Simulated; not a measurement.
System: C2H8O2Si (charge 0, singlet). SMILES: CO[SiH2]OC
Coordinates optimised at B3LYP-D3(BJ)/def2-TZVP:
```
Si
O 1 1.6403
C 2 1.4200 1 124.13
H 3 1.0897 2 108.15 1 -167.88
H 3 1.0933 4 108.86 2 120.72
H 3 1.0947 4 108.70 5 118.18
O 1 1.6403 2 113.34 3 -65.59
C 7 1.4200 1 124.13 2 -65.59
H 8 1.0897 7 108.15 1 -167.88
H 8 1.0933 9 108.86 7 120.72
H 8 1.0947 9 108.70 10 118.18
H 1 1.4775 2 104.41 3 173.99
H 1 1.4775 12 113.73 2 120.65
```

CCSD(T) with the program in growing basis sets, 32 correlated electrons. Cores are frozen in the correlated levels unless marked. UHF or UKS for open shells. No spin-orbit coupling. No relativistic terms. Costs are ratios of core time to the smallest set, on shared machines of one kind, and rough; they hold the program's checks for lower states.

```csv
basis,functions,cost over smallest,E(corr) (Eh),electronic atomisation energy (kcal/mol)
cc-pV(D+d)Z,119,1×,-0.8297,1072.7
cc-pV(T+d)Z,271,10×,?,?
```

### Question
What does the step to cc-pV(T+d)Z buy, and how does its cost grow by formal scaling?

### Answer
Formally CCSD grows as o²v⁴ and (T) as o³v⁴; with o = 16 and v going from 94 to 246 both grow 47-fold in the last step, while integrals and the mean field grow more slowly. That step adds 198.1 mEh of correlation energy and 68.0 kcal/mol to the atomisation energy. Row: E(corr) (Eh) -1.0278, electronic atomisation energy (kcal/mol) 1140.8.
